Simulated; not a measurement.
Reactions of C8H18 (`CC(C)C(C)C(C)C`).

Computed with an electronic-structure code on PBE0-D4/def2-TZVP structures; ΔE is electronic, products minus reactants. CCSD(T)/CBS adds triple-zeta CCSD(T) − MP2 to the extrapolated MP2 energy (def2 sets, frozen cores). This one scheme is used for every species. Functionals use def2-TZVPP. B3LYP here is the variant with VWN-RPA as its local correlation; programs differ in this. def2 core potentials past Kr. For Ge, In, Mg, Se, Sn outer-core shells are correlated without core-valence functions, which leaves a few kJ/mol of doubt a bond. Scalar relativity is left out up to krypton. One conformer a species, not always the lowest.

```tsv
reaction	B3LYP-D4 (kcal/mol)	CCSD(T)/CBS(def2) (kcal/mol)
`CC(C)C(C)C(C)C` + `[OH][SnH]([OH])[Cl]` → `C[O][SnH]([OH])[Cl]` + `CCC(C)C(C)C`	10.7	13.1
`CC(C)C(C)C(C)C` + `S[SiH2][SeH]` → `C[Se][SiH2]S` + `CC(C)CC(C)C`	-4.4	-3.2
`CC(C)C(C)C(C)C` + `C[SiH](C)C` → `C[Si](C)(C)C` + `CCC(C)C(C)C`	-12.5	-11.7
`CC(C)C(C)C(C)C` + `[NH2][AlH][CH]=O` → `[CH3][Al]([NH2])[CH]=O` + `CC(C)CC(C)C`	-14.5	-13.8
`CC(C)C(C)C(C)C` + `SS` → `CSS` + `CCC(C)C(C)C`	-3.3	-2.0
`CC(C)C(C)C(C)C` + `CSCN` → `CNCSC` + `CCC(C)C(C)C`	5.4	6.9
`CC(C)C(C)C(C)C` + `NB(O)F` → `CC(C)OB(N)F` + `CCC(C)C`	0.2	3.3
`CC(C)C(C)C(C)C` + `[OH][InH][F]` → `CC(C)[O][InH][F]` + `CCC(C)C`	2.6	5.0
`CC(C)C(C)C(C)C` + GeH₄ → `C[CH](C)[GeH3]` + `CCC(C)C`	-7.0	-6.7
`CC(C)C(C)C(C)C` + `[MgH2]` → `C[CH](C)[MgH]` + `CCC(C)C`	-1.2	-0.6
```

Largest T1 diagnostic: 0.017, for `[OH][InH][F]`.

Wall-clock times of runs on species here (3 to 26 atoms): PBE0-D4/def2-TZVPP single point (24 runs), 0.41 to 21 s each on 2 to 6 threads, plus one NVIDIA H100 GPU for 7 of the runs; PBE0-D4/def2-TZVP vibrational analysis (13 runs), 3.1 s to 12 min each on 2 to 4 threads, plus one NVIDIA H100 GPU for one of the runs. They ran on various AMD EPYC, Arm Neoverse and Intel Xeon processors (where recorded). Some hosts and some GPUs were shared with other jobs. The program was a development build.
